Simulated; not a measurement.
Program: an electronic-structure code. Geometries: PBE0-D4/def2-TZVP. ΔE: electronic, gas phase. CBS: MP2 limit from def2 TZ/QZ plus the TZ coupled-cluster correction, frozen cores. This one scheme is used for every species. Functionals use def2-TZVPP. One conformer a species, not always the lowest.

`FCCO[SiH3]` → `CO[SiH3]` + `[CH]F`  (formal loss of a carbene)

```
    level  ΔE (kcal/mol)
r2SCAN-D4           95.8
  LC-ωPBE           95.5
```

**Question.** What does CCSD(T)/CBS give? (An estimate is asked.)

**Answer.** Computed: +90.9 kcal/mol. The listed levels differ from it by 4.9, 4.6 kcal/mol.

Largest T1 diagnostic among the species: 0.018.

Leaving LDA and LC-ωPBE aside and taking each functional with its dispersion term where it has one, the values, not all of them listed here, spread over 9.9 kcal/mol, from BLYP-D4 to r2SCAN0-D4. LDA lies +14.5 kcal/mol from PBE without D4. From PBE to PBE0 (25 % exact exchange), in def2-TZVPP and without D4, ΔE moves by +2.5 kcal/mol. In def2-TZVPP, CCSD(T) changes the Hartree–Fock value by +8.6 kcal/mol (the triples alone add +0.5 kcal/mol) and MP2 changes it by +14.9 kcal/mol.

CCSD(T)/CBS has its own doubt, a few kJ/mol and more with outer-core shells, so smaller differences from it don't rank the levels.

Wall times of runs on species here (3 to 12 atoms): BLYP-D4/def2-TZVPP single point (3 runs), 0.61 to 2.4 s each; PBE0-D4/def2-TZVP vibrational analysis (3 runs), 5.5 s to 3.1 min each. They ran on 2 to 4 threads of Arm Neoverse V1 (where recorded). Some hosts were shared, and the program was a development build.
